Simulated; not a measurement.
All-electron atom: Ni10+ in [He] 2s2 2p5 3s2 3p6 3d1 (not the ground configuration). All-electron calculation, scalar-relativistic Kohn-Sham, PBEsol, spin-polarised, spherical densities, finite nucleus; open shells are filled with parallel spins first; Fermi nuclear charge, rms radius 3.7757 fm. Program: a radial shooting solver on a logarithmic mesh with Libxc functionals.

Normalised radial functions P(r) = r R(r), r in bohr:

| r | 2p down | 3p down | 3d up |
|---|---|---|---|
| 0.003946 | 0.0110 | 0.0049 | 0.0000 |
| 0.004936 | 0.0167 | 0.0074 | 0.0000 |
| 0.006176 | 0.0253 | 0.0112 | 0.0001 |
| 0.007726 | 0.0383 | 0.0170 | 0.0002 |
| 0.009666 | 0.0576 | 0.0256 | 0.0003 |
| 0.01219 | 0.0876 | 0.0389 | 0.0006 |
| 0.01525 | 0.1304 | 0.0578 | 0.0012 |
| 0.01908 | 0.1922 | 0.0851 | 0.0022 |
| 0.02387 | 0.2798 | 0.1237 | 0.0041 |
| 0.02986 | 0.4014 | 0.1771 | 0.0075 |
| 0.03766 | 0.5715 | 0.2511 | 0.0141 |
| 0.04712 | 0.7845 | 0.3425 | 0.0253 |
| 0.05895 | 1.0456 | 0.4516 | 0.0447 |
| 0.07375 | 1.3438 | 0.5702 | 0.0771 |
| 0.09226 | 1.6515 | 0.6797 | 0.1296 |
| 0.1164 | 1.9303 | 0.7503 | 0.2144 |
| 0.1456 | 2.0959 | 0.7329 | 0.3350 |
| 0.1821 | 2.0961 | 0.5852 | 0.4994 |
| 0.2278 | 1.8963 | 0.2789 | 0.7042 |
| 0.285 | 1.5179 | -0.1707 | 0.9298 |
| 0.3566 | 1.0471 | -0.6838 | 1.1369 |
| 0.4497 | 0.5897 | -1.1372 | 1.2737 |
| 0.5626 | 0.2705 | -1.3497 | 1.2733 |
| 0.7039 | 0.0945 | -1.2673 | 1.1184 |
| 0.8806 | 0.0236 | -0.9490 | 0.8406 |
| 1.102 | 0.0039 | -0.5554 | 0.5224 |
| 1.389 | 0.0003 | -0.2364 | 0.2499 |
| 1.738 | 0.0000 | -0.0729 | 0.0910 |
| 2.175 | 0.0000 | -0.0146 | 0.0228 |

2p down: eigenvalue -1160.5 eV, 0 radial nodes, <r> = 0.212 bohr, 90 % of the charge inside 0.345 bohr. 3p down: eigenvalue -311.31 eV, 1 radial node at r = 0.263 bohr, <r> = 0.660 bohr, 90 % of the charge inside 0.988 bohr. 3d up: eigenvalue -250.28 eV, 0 radial nodes, <r> = 0.622 bohr, 90 % of the charge inside 0.974 bohr.

Cost: the run behind this needed 0.08 s (wall time) on one thread (processor not recorded).
